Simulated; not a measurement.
Spin states of [WF5(OH)]+, started from a rough parent molecule geometry. Each multiplicity (2, 4) was relaxed separately from this start (or a copy with other small noise):

```xyz
8

W     -0.1175     0.2585    -0.0543
F     -0.9152     1.8791    -0.4415
F      1.2863     1.2197     0.7324
F      0.7244     0.4039    -1.7135
F     -1.0376     0.2658     1.5581
F     -1.6001    -0.5173    -0.8526
O      0.6303    -1.3552     0.2900
H      1.0294    -2.1545     0.4812
```

Charge 1. Energies are electronic, without zero-point terms. Only these multiplicities were tried. The multiplicity alone is fixed; the spatial state is the one that the search reached.

### Question
Which multiplicity is lowest with PBE0/def2-TZVP with def2 ECPs (unrestricted), and by how much?

### Answer
Doublet < quartet. The doublet lies lowest; the quartet follows 96.7 kcal/mol above it.

```tsv
state	ΔE (kcal/mol)	<S²>	point group	bonding	Hessian
doublet	0.0	0.75	Cs	same bonds, six-coordinate with largest angles of 180° and 165°, trans F/F, F/F, F/O	minimum
quartet	96.7	3.76	Cs	same bonds, six-coordinate with largest angles of 172° and 166°, trans F/F, F/O	minimum
```

- doublet: distances W1–F2 1.777 Å, W1–F3 1.814 Å, W1–F4 1.807 Å, W1–F5 1.807 Å, W1–F6 1.803 Å, W1–O7 2.234 Å; angles at W1 77, 77, 82, 83, 88, 88, 89, 89, 97, 98, 103, 103, 154, 165, 180°.
- quartet: distances W1–F2 1.884 Å, W1–F3 1.801 Å, W1–F4 1.824 Å, W1–F5 2.121 Å, W1–F6 1.801 Å, W1–O7 2.215 Å; angles at W1 60, 78, 78, 83, 85, 85, 98, 98, 101, 101, 105, 112, 149, 166, 172°.

Spin–orbit coupling is left out, which matters for heavy atoms.
